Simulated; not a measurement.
`FC[SiH](F)Cl` + `C#CO` → `C#COCF` + `F[SiH2]Cl`  (substitution at a C–Si bond)

Calculated with an electronic-structure code (gas phase, PBE0-D4/def2-TZVP geometries, no zero-point term in ΔE). CCSD(T)/CBS is the MP2 limit (def2-TZVPP, def2-QZVPP) plus CCSD(T) − MP2 in def2-TZVPP, frozen cores. This one scheme is used for every species. Functionals use def2-TZVPP. Each species was taken in one conformer, which may not be the lowest.

```json
{"level": "ωB97X-V", "ΔE (eV)": "0.39"}
{"level": "B2PLYP", "ΔE (eV)": "0.38"}
{"level": "PBE", "ΔE (eV)": "0.43"}
{"level": "MP2/CBS(def2)", "ΔE (eV)": "0.45"}
```

Task: What does CCSD(T)/CBS give? (Best estimate.)

Result: the program gave: +0.43 eV. The listed levels differ from it by -0.04, -0.05, 0.00, 0.02 eV.

Largest T1 diagnostic among the species: 0.013.

The D4 term adds +0.03 eV with B3LYP and +0.02 eV with PBE0; it sums over pairs of atoms, weighted by their polarisabilities, and B3LYP, whose exchange is more repulsive, gets the larger term. In def2-TZVPP, CCSD(T) changes the Hartree–Fock value by +0.13 eV (the triples alone add +0.00 eV) and MP2 changes it by +0.14 eV.

B3LYP here is the variant with VWN-RPA as its local correlation; programs differ in this.

CCSD(T)/CBS has its own doubt, a few kJ/mol and more with outer-core shells, so smaller differences from it don't rank the levels.

Wall-clock times of runs on species here (5 to 8 atoms): PBE0-D4/def2-TZVPP single point (4 runs), 0.45 to 2.8 s each; CCSD(T)/def2-TZVPP single point (4 runs), 2.7 s to 1.7 min each. They ran on 2 to 4 threads of various AMD EPYC and Arm Neoverse processors. The hosts were shared, so the times are rough. The program was a development build.
